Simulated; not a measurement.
Results of a calculation; reference values are marked as such.
All-electron atom: Np40+ in [Kr] 4d10 4f7.

Level of theory: non-relativistic Kohn-Sham, PBE, spin-polarised, spherical densities, point nucleus; open shells are filled with parallel spins first (spin-orbit coupling, left out, can overturn this in heavy ions); relativity is left out, which matters for an element this heavy (a radial shooting solver on a logarithmic mesh with Libxc functionals).

Energy parts (eV):
| part | energy |
|---|---|
| total | -691947.13 |
| kinetic | 691858.62 |
| electron-nucleus | -1555766.75 |
| Hartree | 182323.36 |
| exchange-correlation | -10362.37 |

Orbitals (lengths in bohr, moments of r in powers of bohr; <r^-3> diverges for s and p1/2):
orbital  occ.  eigenvalue (eV)  <r^-3>       <r^4>      <r>
1s down     1        -104285.0       -   3.138e-07  0.01626
1s up       1        -104284.9       -   3.138e-07  0.01626
2s up       1        -19396.17       -  0.00004898  0.06801
2s down     1        -19395.26       -  0.00004896  0.06800
2p up       3        -18822.98   29110  0.00003034  0.05734
2p down     3        -18822.46   29110  0.00003032  0.05734
3s up       1        -6028.777       -    0.001534   0.1684
3s down     1        -6014.208       -    0.001529   0.1682
3p up       3        -5750.624    6668    0.001326   0.1596
3p down     3        -5737.507    6691    0.001321   0.1594
3d up       5        -5232.513    1212   0.0008417   0.1382
3d down     5        -5223.278    1217   0.0008360   0.1380
4s up       1        -2523.423       -     0.02453   0.3441
4s down     1        -2510.604       -     0.02472   0.3448
4p up       3        -2394.385    1950     0.02440   0.3411
4p down     3        -2381.371    1933     0.02462   0.3419
4d up       5        -2157.267   335.7     0.02320   0.3314
4d down     5        -2143.399   332.2     0.02348   0.3324
4f up       7        -1841.917   91.47     0.01823   0.3058
4f down     0        -1825.054   90.95     0.01860   0.3070
5s up       0        -1374.583       -      0.2277   0.6093
5s down     0        -1369.342       -      0.2299   0.6109
5p up       0        -1313.983   745.9      0.2396   0.6149
5p down     0        -1308.753   739.3      0.2420   0.6165

The highest occupied level is 4f up at -1841.9 eV. Virial ratio -V/T = 2.00013. Summed over all electrons, <r^2> = 3.558 bohr^2, which gives a Langevin (diamagnetic) susceptibility term of -2.82 x 10^-6 cm^3/mol. The electron density at the nucleus is 5.803e+05 e/bohr^3. The density falls to 0.001 e/bohr^3 at r = 0.98 bohr. Spin moment in Bohr magnetons: 7. For comparison, the ionisation energy in NIST's Atomic Spectra Database is 1820 eV (theoretical). In exact Kohn-Sham theory the highest level is minus the ionisation energy; the functional's error, spin-orbit coupling or QED terms that a run lacks, the filling of open shells and the uncertainty of a tabulated value can all part the two. The spin density at the nucleus is -10.58 e/bohr^3 (1s 0.03, 2s -4.37, 3s -21.36, 4s 15.13).

The run behind this took 0.18 s (wall time) on one thread (processor not recorded).
